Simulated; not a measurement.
Species: Sg4+. Configuration: [Rn] 5f14 6d2.

Calculated with a radial shooting solver on a logarithmic mesh with Libxc functionals: scalar-relativistic Kohn-Sham, PBE, spin-polarised, spherical densities, point nucleus; open shells are filled with parallel spins first (spin-orbit coupling, left out, can overturn this in heavy ions).

Energy parts (eV):
total: -1102907.55
kinetic: 1412429.27
electron-nucleus: -2893832.00
Hartree: 395204.89
exchange-correlation: -16709.71

Orbitals (lengths in bohr, moments of r in powers of bohr; r(max) is where P^2 peaks; r(90%) holds 90 % of the orbital's charge):
| orbital | occ. | eigenvalue (eV) | r(90%) | r(max) | <r^4> | <1/r> |
|---|---|---|---|---|---|---|
| 1s up | 1 | -166576.1 | 0.0204 | 0.006025 | 8.657e-08 | 165.8 |
| 1s down | 1 | -166576.2 | 0.0204 | 0.006025 | 8.657e-08 | 165.8 |
| 2s up | 1 | -33052.87 | 0.0716 | 0.03796 | 0.00001096 | 39.04 |
| 2s down | 1 | -33052.82 | 0.0716 | 0.03796 | 0.00001096 | 39.04 |
| 2p up | 3 | -25639.05 | 0.0734 | 0.03433 | 0.00001217 | 29.09 |
| 2p down | 3 | -25638.99 | 0.0734 | 0.03433 | 0.00001217 | 29.09 |
| 3s up | 1 | -8739.959 | 0.174 | 0.1090 | 0.0003880 | 14.05 |
| 3s down | 1 | -8739.945 | 0.174 | 0.1090 | 0.0003880 | 14.05 |
| 3p up | 3 | -6747.597 | 0.189 | 0.1161 | 0.0005381 | 11.35 |
| 3p down | 3 | -6747.583 | 0.189 | 0.1161 | 0.0005381 | 11.35 |
| 3d up | 5 | -5419.663 | 0.179 | 0.09578 | 0.0004272 | 10.31 |
| 3d down | 5 | -5419.628 | 0.179 | 0.09578 | 0.0004272 | 10.31 |
| 4s up | 1 | -2440.902 | 0.361 | 0.2417 | 0.007362 | 6.147 |
| 4s down | 1 | -2440.860 | 0.361 | 0.2417 | 0.007362 | 6.147 |
| 4p up | 3 | -1795.989 | 0.403 | 0.2667 | 0.01138 | 5.114 |
| 4p down | 3 | -1795.951 | 0.403 | 0.2667 | 0.01138 | 5.114 |
| 4d up | 5 | -1289.902 | 0.425 | 0.2692 | 0.01388 | 4.596 |
| 4d down | 5 | -1289.856 | 0.425 | 0.2692 | 0.01388 | 4.596 |
| 4f up | 7 | -798.5177 | 0.421 | 0.2283 | 0.01323 | 4.249 |
| 4f down | 7 | -798.4753 | 0.421 | 0.2283 | 0.01323 | 4.249 |
| 5s up | 1 | -623.0815 | 0.710 | 0.4863 | 0.1126 | 2.878 |
| 5s down | 1 | -622.9760 | 0.710 | 0.4863 | 0.1127 | 2.878 |
| 5p up | 3 | -412.8651 | 0.821 | 0.5517 | 0.2007 | 2.389 |
| 5p down | 3 | -412.7784 | 0.821 | 0.5517 | 0.2007 | 2.388 |
| 5d up | 5 | -234.1342 | 0.957 | 0.6104 | 0.3661 | 2.022 |
| 5d down | 5 | -234.0504 | 0.956 | 0.6105 | 0.3652 | 2.023 |
| 5f up | 7 | -70.6047 | 1.33 | 0.7032 | 1.386 | 1.523 |
| 5f down | 7 | -70.3129 | 1.32 | 0.7028 | 1.341 | 1.529 |
| 6s up | 1 | -132.2631 | 1.52 | 0.9952 | 2.356 | 1.251 |
| 6s down | 1 | -131.6719 | 1.51 | 0.9935 | 2.315 | 1.257 |
| 6p up | 3 | -80.8974 | 1.93 | 1.215 | 6.000 | 0.9621 |
| 6p down | 3 | -79.7085 | 1.92 | 1.209 | 5.876 | 0.9695 |
| 6d up | 2 | -40.9034 | 2.76 | 1.621 | 24.46 | 0.6698 |
| 6d down | 0 | -39.2410 | 2.76 | 1.611 | 24.54 | 0.6718 |

The highest occupied level is 6d up at -40.903 eV. Summed over all electrons, <r^2> = 45.82 bohr^2, which gives a Langevin (diamagnetic) susceptibility term of -36.3 x 10^-6 cm^3/mol. The density falls to 0.001 e/bohr^3 at r = 3.36 bohr. Spin moment in Bohr magnetons: 2.

The calculation behind this took 0.51 s of wall time on one thread (processor not recorded).
